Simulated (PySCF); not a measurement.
B(CO)Me3, C4H9BO.
SMILES: `CB(C)(C)<-[C-]#[O+]`

Method used: TDDFT wB97X-D/def2-SVPD, vertical, gas phase, core orbitals frozen in the response (PySCF 2.14.0, density-fitted response routines). Isolated species at its PBE0-D3(BJ)/def2-SVP geometry, gas phase.

Task: Predict the UV-vis stick spectrum at this level.

Result: 

```
state  E (eV)  ν̃ (cm⁻¹)       f  |μ| (D)  main configurations (H = HOMO, L = LUMO)
   S1    5.63      45400  0.0000     0.03                        H-1/H→L/L+1 (≥86%)
   S2    5.77      46540   0.019     0.92                        H-1/H→L/L+1 (≥94%)
   S3    5.77      46560   0.019     0.93                        H-1/H→L/L+1 (≥94%)
   S4    6.55      52810   0.159     2.53                        H-1/H→L/L+1 (≥84%)
   S5    6.98      56280   0.067     1.59                          H-2→L/L+1 (≥95%)
   S6    6.98      56320   0.067     1.59                          H-2→L/L+1 (≥95%)
   S7    7.95      64130   0.014     0.68        H-3→L/L+1 (≥80%), H-1/H→L+2 (≥14%)
   S8    7.96      64160   0.014     0.68        H-3→L/L+1 (≥80%), H-1/H→L+2 (≥14%)
   S9    8.05      64920   0.020     0.82        H-1/H→L+2 (≥75%), H-3→L/L+1 (≥16%)
  S10    8.05      64960   0.021     0.82        H-1/H→L+2 (≥76%), H-3→L/L+1 (≥15%)
```

Triplets (Tamm–Dancoff): T1 5.25 eV, H-1/H→L/L+1 (≥86%); T2 5.41 eV, H-1/H→L/L+1 (≥89%); T3 5.42 eV, H-1/H→L/L+1 (≥89%).

The lowest singlet comes at 220 nm (543 kJ/mol) in the ultraviolet; it is dark (f under 0.0005); its leading configuration is HOMO-1/HOMO→LUMO/LUMO+1 (≥86%). The most intense listed level is S4 at 6.55 eV (189 nm, f = 0.159), 0.92 eV above S1. S2/S3, S5/S6, S7/S8 and S9/S10 lie within about 0.01 eV of each other in each set. Löwdin shares by element: HOMO (one of a set within 0.03 eV) carbon 50% or more, boron 22% (atoms not listed hold the other 28%); LUMO (one of a set within 0.03 eV) carbon 52% or more, oxygen 32%, boron 6%. Orbital energies (eV): HOMO-3 -12.05, HOMO-2 -11.17, HOMO-1 -10.20, HOMO -10.20, LUMO 0.36, LUMO+1 0.36, LUMO+2 1.81. Of the 10 states listed, 9 reach f = 0.01 and 1 stays under 0.0005. The oscillator strengths of these states sum to 0.399; summed over the whole spectrum of an exact calculation they would give the number of electrons, 46 (Thomas–Reiche–Kuhn). Orbitals of the list HOMO-3 to LUMO+2 that lie within 0.01 eV of each other are written together with a slash and their weights summed (≥ marks a lower bound); for degenerate orbitals outside that list single weights are arbitrary. Singlets were solved by full linear response, triplets in the Tamm–Dancoff approximation.

Time: 33 s (grids of density and orbitals included); peak memory 0.89 GiB. Hardware: one thread, Arm Neoverse V1 (aarch64), shared host with 64 logical CPUs at a one-minute load of 19.
